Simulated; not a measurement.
Reactions of C$_{3}$H$_{9}$BO$_{2}$, SMILES `COB(C)OC`.

Calculated with an electronic-structure code (gas phase, PBE0-D4/def2-TZVP geometries, no zero-point term in ΔE). CCSD(T)/CBS adds triple-zeta CCSD(T) − MP2 to the extrapolated MP2 energy (def2 sets, frozen cores). This one scheme is used for every species. Functionals use def2-TZVPP. For Br, Ga, Se outer-core shells are correlated without core-valence functions, which leaves a few kJ/mol of doubt a bond. Scalar relativity is left out up to krypton. One conformer a species, not always the lowest.

```json
{"reaction": "`COB(C)OC` + HBr → `COB(Br)OC` + CH₄", "MP2/CBS(def2) (kJ/mol)": "-87", "B2PLYP (kJ/mol)": "-80"}
{"reaction": "`COB(C)OC` + H₂S → `COB(S)OC` + CH₄", "MP2/CBS(def2) (kJ/mol)": "-67", "B2PLYP (kJ/mol)": "-63"}
{"reaction": "`COB(C)OC` + CH₃OH → trimethyl borate + CH₄", "MP2/CBS(def2) (kJ/mol)": "-125", "B2PLYP (kJ/mol)": "-129"}
{"reaction": "`COB(C)OC` + `[CH2]1[NH][AlH]1` → `CBOC` + `C[O][Al]1[CH2][NH]1`", "MP2/CBS(def2) (kJ/mol)": "8", "B2PLYP (kJ/mol)": "8"}
{"reaction": "`COB(C)OC` + `N=C[SiH3]` → `C/N=C\\[SiH3]` + `COB(C)O`", "MP2/CBS(def2) (kJ/mol)": "-40", "B2PLYP (kJ/mol)": "-34"}
{"reaction": "`COB(C)OC` + H₂Se → `COB(C)[SeH]` + CH₃OH", "MP2/CBS(def2) (kJ/mol)": "54", "B2PLYP (kJ/mol)": "69"}
{"reaction": "`COB(C)OC` + `C[SiH](F)[SeH]` → `CBOC` + `CO[Si](C)(F)[SeH]`", "MP2/CBS(def2) (kJ/mol)": "16", "B2PLYP (kJ/mol)": "20"}
{"reaction": "`COB(C)OC` + `N[SiH2]F` → `CN[SiH2]F` + `COB(C)O`", "MP2/CBS(def2) (kJ/mol)": "-17", "B2PLYP (kJ/mol)": "-13"}
{"reaction": "`COB(C)OC` + `[OH][GaH][CH2][AlH2]` → `CO[B](C)[AlH2]` + `CO[CH2][GaH][OH]`", "MP2/CBS(def2) (kJ/mol)": "315", "B2PLYP (kJ/mol)": "299"}
{"reaction": "`COB(C)OC` + silanol → `COB(C)O[SiH3]` + CH₃OH", "MP2/CBS(def2) (kJ/mol)": "1", "B2PLYP (kJ/mol)": "1"}
```

Question: Give the CCSD(T)/CBS values in the same order. (Estimate.)

Answer: the program gave: -80, -61, -125, 13, -35, 61, 18, -15, 301, -1 kJ/mol.

Largest T1 diagnostic: 0.015, for `[CH2]1[NH][AlH]1`.

Wall times of runs on species here (2 to 16 atoms): PBE0-D4/def2-TZVPP single point (25 runs), 0.25 to 17 s each on 2 to 4 threads, plus one NVIDIA H100 GPU for 6 of the runs; PBE0-D4/def2-TZVP vibrational analysis (16 runs), 1.7 s to 3.2 min each on 2 to 4 threads, plus one NVIDIA H100 GPU for 2 of the runs. They ran on various AMD EPYC and Arm Neoverse processors (where recorded). Some hosts and some GPUs were shared, so the times are rough. The program was a development build.
